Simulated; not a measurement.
All-electron atom: Ga XII in [Ar] 3d1 4d1 (not the ground configuration). All-electron calculation, scalar-relativistic Kohn-Sham, PBE, spin-polarised, spherical densities, finite nucleus; open shells are filled with parallel spins first; Fermi nuclear charge, rms radius 3.9973 fm. Program: a radial shooting solver on a logarithmic mesh with Libxc functionals.

Normalised radial functions P(r) = r R(r), r in bohr:

r,3s up,3d down
0.005701,0.2319,0.0001
0.007306,0.2799,0.0002
0.009437,0.3341,0.0004
0.01209,0.3878,0.0009
0.0155,0.4369,0.0017
0.02002,0.4727,0.0035
0.02565,0.4789,0.0070
0.03287,0.4393,0.0137
0.04246,0.3304,0.0268
0.05441,0.1444,0.0501
0.06973,-0.1188,0.0912
0.09007,-0.4361,0.1634
0.1154,-0.7094,0.2752
0.1491,-0.8317,0.4464
0.1911,-0.6732,0.6690
0.2448,-0.1939,0.9293
0.3163,0.5277,1.1856
0.4053,1.1789,1.3453
0.5194,1.4818,1.3367
0.6709,1.3018,1.1154
0.8597,0.8266,0.7601
1.102,0.3690,0.4026
1.423,0.1036,0.1491
1.824,0.0178,0.0371
2.356,0.0014,0.0050
3.019,0.0001,0.0004
3.869,0.0000,0.0000

3s up: eigenvalue -446.12 eV, 2 radial nodes at r = 0.0628, 0.264 bohr, <r> = 0.589 bohr, 90 % of the charge inside 0.863 bohr. 3d down (empty): eigenvalue -312.78 eV, 0 radial nodes, <r> = 0.558 bohr, 90 % of the charge inside 0.872 bohr.

Time and hardware: the calculation behind this took 0.13 s (wall time) on one thread (processor not recorded).
